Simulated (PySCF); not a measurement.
Task: Give a PBE0-D3(BJ)/def2-SVP geometry of InChI=1S/C7H6N2SSe/c1-10-6-4-2-3-5-7(6)11-9-8-5/h2-4H,1H3.

Result: 
Z-matrix in Å and degrees, rows numbered from 1:
```
C 
S   1  1.7980
C   2  1.7562  1  103.36
C   3  1.3945  2  125.65  1    -0.55
C   4  1.4055  3  121.52  2  -179.96
C   5  1.3828  4  121.22  3     0.02
C   6  1.4017  5  117.96  4    -0.01
N   7  1.3810  6  123.89  5  -179.96
N   8  1.2324  7  118.83  6   179.96
Se  9  1.9470  8  111.41  7     0.00
C   3  1.4091  2  116.63  1   179.50
H   1  1.0997  2  111.63  3   -61.63
H   1  1.0997  2  111.68  3    62.44
H   1  1.0984  2  105.56  3  -179.58
H   4  1.0905  3  119.91  2     0.02
H   5  1.0919  4  118.83  3  -179.99
H   6  1.0903  5  122.58  4  -179.99
```

The 11 heavy atoms lie in one plane (0.003 Å rms). The C–C distances run from 1.383 Å (C5–C6, aromatic) to 1.413 Å (C7–C11, aromatic), a spread of 0.030 Å. Of the pairs four or more bonds apart, C1···H15 is among the closest relative to their van der Waals radii: 2.56 Å, 88 % of the sum of Bondi's values. The 5-membered ring C7–N8–N9–Se10–C11 has internal angles of 85.4° to 118.8° (sum 540°, against 540° for a flat polygon); it is planar, 0.00 Å rms from its mean plane, widest ring torsion 0°.

Method used: PBE0-D3(BJ)/def2-SVP geometry optimisation, gas phase in PySCF 2.14.0.

Point group: Cs (tolerance 0.08 Å). Not checked by PBE0-D3(BJ)/def2-SVP frequencies. The numbers are those of one conformer (C1–S2–C3–C4 -1°).

Timing: the PBE0-D3(BJ)/def2-SVP geometry optimisation behind this (17 atoms in its input) took 2.7 min (wall time) on one thread of Intel Xeon Platinum 8488C, with a peak memory of 1.1 GiB. The host was shared with other jobs, which can slow a run.
